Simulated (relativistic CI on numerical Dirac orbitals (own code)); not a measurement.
Radial parameters of Db⁶⁷⁺

These numbers are calculated, not measured: Dirac-Coulomb-Breit CI, KLI orbitals optimised for each configuration, model QED (radiative potential, 1s self-energy scaled to tabulated hydrogen-like ionisation energies), unscaled Slater integrals (own radial code, finite nucleus).

Slater integrals F^k, G^k are unscaled and averaged over j, outside the closed core [Ar] 3d10; ζ comes from projecting the Hamiltonian with its Breit term on Σ l·s of the shell.

- 4s2 4p6 4d2: F^2(4d,4d) = 391160, F^4(4d,4d) = 266550, ζ(4d) = 378510 cm⁻¹; <r>(4d) = 0.2532, <r^2>(4d) = 0.07351 (bohr units).
- 4s2 4p6 4d 4f: ζ(4d) = 378180, F^2(4d,4f) = 396790, F^4(4d,4f) = 256360, G^1(4d,4f) = 373020, G^3(4d,4f) = 267010, G^5(4d,4f) = 199240, ζ(4f) = 84208 cm⁻¹; <r>(4d) = 0.2533, <r^2>(4d) = 0.0736, <r>(4f) = 0.2305, <r^2>(4f) = 0.05974 (bohr units).
- 4s2 4p5 4d3: ζ(4p) = 3.365e+06, F^2(4d,4d) = 391130, F^4(4d,4d) = 266530, F^2(4p,4d) = 389580, G^1(4p,4d) = 475600, G^3(4p,4d) = 305250, ζ(4d) = 377760 cm⁻¹; <r>(4p) = 0.2522, <r^2>(4p) = 0.07256, <r>(4d) = 0.2532, <r^2>(4d) = 0.07352 (bohr units).

Give the Racah parameters of the d shell in 4s2 4p6 4d2.

B = F²/49 − 5F⁴/441 = 4961 cm⁻¹ and C = 35F⁴/441 = 21155 cm⁻¹.

Averages of the first 10 configurations, taken without configuration mixing, which lowers the lowest level and can move excited configurations by several eV; other configurations of the list can lie among them:

```json
{"Configuration": "4s2 4p6 4d2", "Parity": "even", "States": "45", "Average energy above the lowest level (eV)": "148.1"}
{"Configuration": "4s2 4p6 4d 4f", "Parity": "odd", "States": "140", "Average energy above the lowest level (eV)": "547.8"}
{"Configuration": "4s2 4p5 4d3", "Parity": "odd", "States": "720", "Average energy above the lowest level (eV)": "716.5"}
{"Configuration": "4s2 4p5 4d2 4f", "Parity": "even", "States": "3780", "Average energy above the lowest level (eV)": "1112.2"}
{"Configuration": "4s 4p6 4d3", "Parity": "even", "States": "240", "Average energy above the lowest level (eV)": "1350.1"}
{"Configuration": "4s 4p6 4d2 4f", "Parity": "odd", "States": "1260", "Average energy above the lowest level (eV)": "1745.9"}
{"Configuration": "4s2 4p6 4f 5s", "Parity": "odd", "States": "28", "Average energy above the lowest level (eV)": "1845.5"}
{"Configuration": "4s2 4p6 4d 5s", "Parity": "even", "States": "20", "Average energy above the lowest level (eV)": "1447.1"}
{"Configuration": "4s2 4p6 4d 5p", "Parity": "odd", "States": "60", "Average energy above the lowest level (eV)": "1731.8"}
{"Configuration": "4s2 4p6 4f2", "Parity": "even", "States": "91", "Average energy above the lowest level (eV)": "952.1"}
```

Time and hardware: the calculation behind this needed 1.4 s of wall time on one thread of Arm Neoverse V1. The host was shared with other jobs.
